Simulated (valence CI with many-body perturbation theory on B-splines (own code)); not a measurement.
**Mt¹⁰⁴⁺: key properties**

Level of theory: configuration interaction combined with many-body perturbation theory (CI+MBPT): three valence electrons over a frozen Dirac-Fock core [He], radial functions for each j: 11 s, 11 p, 10 d, 8 f, 5 g, 2 h, with the one-electron correlation potential Σ1, the two-electron term Σ2, the three-electron term Σ3, Breit, model QED; selected CI, second order for the rest, scaled by the run's own slope (own B-spline code, finite nucleus).

The last digits are not significant, and no measured levels were compared; by estimate large intervals hold to a few tenths of a per cent, small ones and those within an open d or f shell to about a per cent.

Levels are named by their leading jj configuration (3d3/2^4 stands for four electrons in 3d with j = 3/2), which in mixed levels can hold well under half, so a name can repeat and another be missing.

Rates and lifetimes use the calculated energies. Strong lines usually hold to 10 to 20 %, long lifetimes can be off by a factor of two.

Q: What is the ground level?

A: (2s^2 2p1/2) J=1/2, composition 100 % 2s2.2p 2P°, g = 0.534.

Q: How well does LS coupling describe the low levels?

A: Among the lowest 20 levels the leading LS term, summed over configurations, holds 77 % on average. For single configurations the figures are 76 % in LS and 99 % in jj coupling. Terms mix most in the J = 1/2 level at 514 eV, where the leading one holds 46 %.

Q: Where does the other parity begin?

A: At (2s 2p1/2^2) J=1/2, 514 eV.

Q: What is the ionisation energy?

A: 49351 eV; NIST lists 49400 ± 600 eV (theoretical).

Q: Among levels below 44796 eV, which E1 lines absorb most strongly from the ground level?

A: to (2s^2 3d3/2) J=3/2 at 0.03905 nm, f = 0.400; to (2s 2p1/2 2p3/2) J=3/2 at 0.1198 nm, f = 0.377; to (2s 2p1/2 2p3/2) J=1/2 at 0.1197 nm, f = 0.194.

Cost: the calculation behind this took 42 s (wall time) on one thread of AMD EPYC 9R45 (Zen 5). The host was shared with other jobs.
